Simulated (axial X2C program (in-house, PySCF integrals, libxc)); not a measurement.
**Photoelectron levels of LvCl⁻ by EOM-IP-CCSD**

Computed with an in-house all-electron X2C program for linear molecules (integrals from PySCF): two-component X2C with atomic mean-field Coulomb and Gaunt terms, Gaussian nuclei, basis Lv dyall-acv3z, Cl dyall-av3z with contracted cores.

R = 2.806 Å (0.960 times 2.923 Å, the PBE0 minimum at charge -1 for the lowest determinant).

Vertical detachment energies of LvCl⁻ to the states of LvCl:

| Ω of LvCl | vertical detachment energy (eV) | above lowest (cm⁻¹) | ionised spinor | one-hole weight |
| --- | --- | --- | --- | --- |
| 3/2 | 1.495 | 0 | 89% Lv pπ | 0.95 |
| 1/2 | 5.025 | 28465 | 58% Cl pπ, 30% Cl pσ | 0.90 |
| 3/2 | 5.238 | 30186 | 93% Cl pπ | 0.92 |
| 1/2 | 5.404 | 31529 | 50% Cl pσ, 37% Cl pπ | 0.89 |

This point took 16 s on 1 thread of Intel(R) Xeon(R) Processor @ 2.30GHz (shared host).

Reference electrons by ω block (each with its −ω partner): 1/2: 37, 3/2: 20, 5/2: 8, 7/2: 2. 14 electrons of LvCl⁻ correlated (inner shells frozen), 94 natural virtual spinors (a truncated set); levels can be off by some tenths of an eV. Roots sought by Ω: (1/2: 4, 3/2: 3, 5/2: 1); the list ends where they run out and leaves out roots under 60 % one-particle weight. The solver can skip a root, and states that need a further excitation, which the method places far too high, are missing though they may lie low or lowest. T1 of the reference 0.010 (Lee–Taylor). Number of frozen shells: Lv 6 s, 5 p, 4 d, 2 f; Cl 2 s, 1 p.
